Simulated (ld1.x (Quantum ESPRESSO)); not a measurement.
## Logarithmic derivatives: In, RRKJ

ld1.x (Quantum ESPRESSO) 7.5 input, shortened:

```
&input
   title='In', zed=49., rel=1, dft='PBESOL', iswitch=3,
   config='[Kr] 4d10 5s2 5p0'
 /
 &inputp
   pseudotype=2, tm=.false., lloc=0,
   nlcc=.true., new_core_ps=.true., rcore=0.65
 /
3
4P  2  1   6.00   0.00  1.10  1.10  0.0
4D  3  2  10.00   0.00  1.40  1.40  0.0
5S  1  0   2.00   0.00  2.20  2.20  0.0
 &test
   configts(1)='4p6 4d10 5s2 5p0'
 /
```

The phase is arctan(r·u′/u) with u = r·R(r), unwrapped; energies in Ry, scanned from -8 to 5 Ry. A pole is an energy at which the radial function vanishes at the test radius. The pseudo phase is shifted by a multiple of π to meet the all-electron one at the reference energy, and phase errors are pseudo minus all-electron; the curves can meet again beyond the range given. Levels narrower than the energy grid can be missing from the lists of poles.

| channel | radius (bohr) | reference energy (Ry) | poles, all-electron | poles, pseudo | unbroken range about the reference energy with phases within 0.05 rad | phase error 1 Ry above the reference energy (rad) |
| --- | --- | --- | --- | --- | --- | --- |
| s | 2.40 | -1.10 | 1.19 | 1.07 | below 2.7 | -0.005 |
| p | 2.40 | -6.29 | -6.25, 2.63 | -6.25, 4.63 | below -1.9 | +0.003 |
| d | 2.40 | -1.92 | -1.73 | -1.73 | below 0.0 | +0.015 |

Phases in the d channel:

```
E (Ry)  all-electron  pseudo
 -8.00         1.417   1.418
 -7.52         1.412   1.413
 -7.04         1.406   1.407
 -6.56         1.399   1.400
 -6.08         1.392   1.392
 -5.60         1.383   1.384
 -5.12         1.372   1.373
 -4.64         1.359   1.361
 -4.16         1.343   1.345
 -3.68         1.321   1.324
 -3.20         1.288   1.292
 -2.72         1.223   1.228
 -2.24         0.930   0.943
 -1.76        -1.544  -1.541
 -1.28        -1.756  -1.746
 -0.80        -1.839  -1.822
 -0.32        -1.916  -1.886
  0.16        -2.020  -1.963
  0.64        -2.197  -2.074
  1.12        -2.565  -2.262
  1.60        -3.318  -2.628
  2.08        -4.001  -3.281
  2.56        -4.316  -3.893
  3.04        -4.470  -4.218
  3.52        -4.559  -4.385
  4.00        -4.618  -4.484
  4.48        -4.661  -4.549
  4.96        -4.696  -4.595
```

Cost: the calculation behind this took 3.1 s on one thread (processor not recorded).
